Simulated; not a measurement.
Question: At, configuration [Hg] 6p5. Calculated with a radial shooting solver on a logarithmic mesh with Libxc functionals: scalar-relativistic Kohn-Sham, r2SCAN, spin-polarised, spherical densities, finite nucleus; open shells are filled with parallel spins first (spin-orbit coupling, left out, can overturn this in heavy ions); meta-GGA in the generalised Kohn-Sham scheme; Fermi nuclear charge, rms radius 5.5391 fm. Some entries of the table are withheld. Estimate them.

orbital  occ.  eigenvalue (hartree)  r(max) (bohr)
1s up       1             -3526.905       0.009301
1s down     1             -3526.904       0.009301
2s up       1             -640.5941        0.05431
2s down     1             -640.5940        0.05431
2p up       3             -544.8904        0.04555
2p down     3             -544.8899        0.04555
3s up       1             -156.7697         0.1531
3s down     1             -156.7693         0.1532
3p up       3             -129.5068         0.1540
3p down     3             -129.5064         0.1540
3d up       5             -102.8729         0.1258
3d down     5             -102.8724         0.1258
4s up       1             -37.20399         0.3434
4s down     1             -37.20307         0.3434
4p up       3             -28.23928         0.3633
4p down     3             -28.23836         0.3633
4d up       5             -18.19389         0.3683
4d down     5             -18.19283         0.3683
4f up       7              -7.22475         0.3284
4f down     7              -7.22354         0.3284
5s up       1              -6.97600         0.7372
5s down     1              -6.97322         0.7373
5p up       3              -4.39462         0.8197
5p down     3              -4.39290         0.8198
5d up       5              -1.49377         0.9636
5d down     5              -1.49008         0.9635
6s up       1                   (1)          1.726
6s down     1                   (2)          1.718
6p up       3              -0.26779          2.172
6p down     2              -0.23928          2.170

Answer: 
(1) 6s up eigenvalue (hartree): -0.74572
(2) 6s down eigenvalue (hartree): -0.71883

Timing: the run behind this took 0.25 s of wall time on one thread (processor not recorded).
